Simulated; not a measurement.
Relaxation path of Cl2H4OSi2 (intended: SMILES O[Si]([SiH3])(Cl)Cl) (flat 2D drawing with 0.05 A of noise). Calculation: PBE0/def2-TZVP, restricted as run.

```xyz
9

O     -2.4493     0.8234     0.0431
Si    -0.4890     0.2251    -0.0165
Si     1.4196    -0.2688     0.0322
Cl     0.0085     2.2553    -0.0001
Cl    -1.0152    -1.6710    -0.0397
H     -3.1336     0.0909    -0.0610
H      0.9938    -1.7560    -0.0066
H      1.8770     1.0247     0.0515
H      2.7883    -0.7234    -0.0029
```
Charge 0, spin multiplicity 1.

Energy above the end point at the optimiser's evaluations (trial steps that it rejected included):

(evaluation, kcal/mol): (1, 231.64); (3, 103.74); (4, 84.53); (6, 62.90); (8, 47.86); (9, 40.36); (11, 24.00); (12, 17.01); (14, 5.14); (16, 1.44); (17, 1.10); (19, 0.87); (21, 0.70); (22, 1.06); (24, 0.28); (25, 0.19); (27, 0.07); (29, 0.00); (30, 0.00); (32, 0.00)

Distances along the way (Å):

```csv
evaluation,O1–Si2,Si2–Si3,Si3–H8
1,2.05,1.97,1.37
7,1.64,2.42,1.49
13,1.66,2.36,1.49
19,1.63,2.34,1.48
25,1.63,2.33,1.49
32,1.63,2.33,1.48
```

Outcome: the intended bonds are there; minimum (Cs).
